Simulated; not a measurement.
Isolated molecules relaxed with PBE0-D4/def2-TZVP; ΔE leaves out vibrations. CBS: MP2 limit from def2 TZ/QZ plus the TZ coupled-cluster correction, frozen cores. def2 core potentials past Kr. For Sn outer-core shells are correlated without core-valence functions, which leaves a few kJ/mol of doubt a bond. Each species was taken in one conformer, which may not be the lowest.

`C[BH][SnH2][Cl]` → `B[CH2][SnH2][Cl]`  (isomerisation)

`C[BH][SnH2][Cl]`:

```xyz
10

C     0.860   -1.372   -0.627
B     0.420   -0.427    0.514
Sn   -1.027    1.272    0.197
Cl   -0.961    2.659    2.095
H     0.226   -1.417   -1.513
H     1.822   -0.936   -0.953
H     1.106   -2.382   -0.289
H     0.892   -0.534    1.607
H    -2.669    0.810    0.071
H    -0.669    2.327   -1.101
```

`B[CH2][SnH2][Cl]`:

Cartesian coordinates in Å:
```
B 0.907 1.274 -0.206
C 0.348 0.402 0.905
Sn -0.588 -1.105 -0.366
Cl -2.869 -0.625 -0.280
H 0.223 2.112 -0.721
H 2.001 1.063 -0.650
H -0.509 0.764 1.474
H 1.040 -0.172 1.523
H -0.388 -2.643 0.335
H -0.164 -1.071 -2.014
```

```json
{"level": "CCSD(T)/def2-TZVPP", "ΔE (kcal/mol)": "-4.4"}
{"level": "HF/CBS(def2)", "ΔE (kcal/mol)": "-2.1"}
```

(1) What does CCSD(T)/CBS give? (Estimate.)

Largest T1 diagnostic among the species: 0.012.

## Answers

(1) The calculation gave: -4.4 kcal/mol. The listed levels differ from it by 0.0, 2.3 kcal/mol.

In def2-TZVPP, CCSD(T) changes the Hartree–Fock value by −2.5 kcal/mol (the triples alone add −0.7 kcal/mol) and MP2 changes it by −3.9 kcal/mol. The D4 term adds −0.8 kcal/mol with B3LYP and −0.4 kcal/mol with PBE0; it sums over pairs of atoms, weighted by their polarisabilities, and B3LYP, whose exchange is more repulsive, gets the larger term.

CCSD(T)/CBS has its own doubt, a few kJ/mol and more with outer-core shells, so smaller differences from it don't rank the levels.

B3LYP here is the variant with VWN-RPA as its local correlation; programs differ in this.

Wall times of runs on species here (10 atoms): PBE0-D4/def2-TZVPP single point (2 runs), 1.6 to 3.1 s each; PBE0-D4/def2-TZVP relaxation (2 runs), 45 to 66 s each; PBE0-D4/def2-TZVP vibrational analysis, 73 s; CCSD(T)/def2-TZVPP single point (2 runs), 38 s to 2.7 min each. They ran on 4 threads of Arm Neoverse V1 or Intel Xeon 6975P-C. The hosts were shared, and the program was a development build.
